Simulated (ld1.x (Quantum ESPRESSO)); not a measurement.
# Building the TM semilocal potential for Gd (Z = 64) (LDA (PZ), scalar-relativistic).

- Element: gadolinium
- Generator: ld1.x (Quantum ESPRESSO) 7.5
- Type: norm-conserving Troullier–Martins (semilocal form)
- Functional: LDA (PZ)
- Relativity: scalar-relativistic
- Frozen core: [Kr] 4d10
- Valence charge: 18
- Reference configuration: 4f7 5s2 5p6 5d1 6s1 6p0 (charge +1)
- Partial waves: 5p (bound): rc 2.40 bohr; 5d (bound): rc 1.90 bohr; 4f (bound): rc 0.90 bohr; 5s (bound): rc 1.40 bohr
- Local potential: the s channel
- Core correction: a·sin(br)/r model core inside 0.50 bohr

Occupied shells without a wave of their own: 6s. They enter only through the test configuration that unscreens the potential, and ld1.x also counts them in the model core charge.

All-electron outer shells of the reference configuration (LDA (PZ), scalar-relativistic, ld1.x):

```
shell  level (eV)  outermost node (bohr)  outermost maximum (bohr)
   4p     -282.23                   0.29                      0.54
   4d     -154.00                   0.27                      0.56
   5s      -56.29                   0.65                      1.20
   5p      -33.77                   0.70                      1.35
   4f      -15.32                      –                      0.56
   6s       -9.55                   1.59                      3.17
   5d       -8.65                   0.79                      1.95
   6p       -5.89                   1.90                      4.02
```

Problem. Tests: 4f7 5s2 5p6 5d1 6s2 6p0; 4f7 5s2 5p6 5d1 6s0 6p0; 4f7 5s2 5p6 5d0 6s0 6p0; 4f7 5s1 5p6 5d1 6s2 6p0; 4f7 5s2 5p6 5d2 6s0 6p0; 4f7 5s2 5p6 5d2 6s1 6p0; 4f8 5s2 5p6 5d0 6s2 6p0. Which has the largest error in its energy relative to the reference configuration, and how large is it?

Solution. 4f7 5s2 5p6 5d0 6s0 6p0, with -552 meV (all-electron minus pseudo) on +32.42 eV.

A Bessel basis up to 400 Ry misses an occupied level by 0.02 Ry, so cutoffs and ghosts were not judged. ld1.x takes every shell without a wave as core, so the model core holds the 6s electrons as well and exchange and correlation see them twice. This cancels in the reference configuration, but the file is broken for other ones, and its errors say nothing about a proper core correction.

Time and hardware: the calculation behind this needed 2.3 s (wall time) on one thread (processor not recorded).
